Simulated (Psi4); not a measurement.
Input for Psi4:
```
memory 2 GB

molecule mol {
0 1
Cl   -0.000000   -0.000000   -0.070946
H     0.000000    0.000000    1.206076
}

set {
  basis def2-svp
  reference rhf
}

energy('scf')
print_variables()
```

Task: What does this run give for the dipole moment, nuclear repulsion energy, total energy, number of basis functions?

Result: 
| Quantity | Result |
|---|---|
| dipole moment | 1.41 D |
| nuclear repulsion energy | 7.0445 Eh |
| total energy | -459.938257 Ha |
| number of basis functions | 23 |
